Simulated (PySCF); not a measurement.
Isomers of C5H10O3. Level of theory: TDDFT PBE0/def2-SVPD, vertical, gas phase, core orbitals frozen in the response (PySCF 2.14.0, density-fitted response routines). Geometries: GFN2-xTB; one conformer of each isolated species. Triplets are in the Tamm–Dancoff approximation. 'Strongest' means the level of largest summed f among the lowest 6 singlets; it needn't be the same kind of state in each.

Task: Rank by computed lowest singlet excitation energy, highest first.
A. `COCC1OCCO1`
B. `COCOCC(C)=O`
C. `CO[C@@H]1OCO[C@@H]1C`
D. `COCCC(=O)OC`

Result: C (7.13 eV), A (6.71 eV), D (6.02 eV), B (4.39 eV).

```json
{"SMILES": "CO[C@@H]1OCO[C@@H]1C", "S1 (eV)": "7.13", "T1 (eV)": "7.01", "gap (eV)": "8.23", "strongest (eV)": "8.00", "HOMO (eV)": "-7.60", "S1 mainly": "H→L (92%)"}
{"SMILES": "COCC1OCCO1", "S1 (eV)": "6.71", "T1 (eV)": "6.62", "gap (eV)": "7.74", "strongest (eV)": "7.13", "HOMO (eV)": "-7.07", "S1 mainly": "H→L (93%)"}
{"SMILES": "COCCC(=O)OC", "S1 (eV)": "6.02", "T1 (eV)": "5.46", "gap (eV)": "7.73", "strongest (eV)": "7.02", "HOMO (eV)": "-7.54", "S1 mainly": "H-1→L (98%)"}
{"SMILES": "COCOCC(C)=O", "S1 (eV)": "4.39", "T1 (eV)": "3.82", "gap (eV)": "6.68", "strongest (eV)": "6.91", "HOMO (eV)": "-7.41", "S1 mainly": "H→L (98%)"}
```

H and L stand for HOMO and LUMO.

Mean S1 by what the SMILES shows (count): single bonds only 6.92 eV (2); a double or triple bond but no aromatic ring 5.20 eV (2).

- `CO[C@@H]1OCO[C@@H]1C`: Löwdin shares by element: HOMO oxygen 55% or more, carbon 12% or more, hydrogen 8% or more (atoms not listed hold the other 25%); LUMO carbon 31% or more, hydrogen 8% or more (atoms not listed hold the other 61%).
- `COCC1OCCO1`: Löwdin shares by element: HOMO oxygen 56%, carbon 11% or more (atoms not listed hold the other 34%); LUMO carbon 32% or more, hydrogen 17% or more (atoms not listed hold the other 51%).
- `COCCC(=O)OC`: Löwdin shares by element: HOMO oxygen 59% or more, carbon 20% or more, hydrogen 5% or more (atoms not listed hold the other 16%); LUMO carbon 46% or more, oxygen 43% or more.
- `COCOCC(C)=O`: S1 has the pattern of n→π* at C=O.

Without π bonds the low states may be Rydberg-like; a valence basis with one diffuse set may place them up to an eV too high.

Run times: 4 timed runs behind this (TDDFT PBE0/def2-SVPD; inputs of 18 atoms) took 53 to 78 s of wall time each, on one thread of various Arm Neoverse and Intel Xeon processors. The hosts were shared with other jobs, which can slow a run.
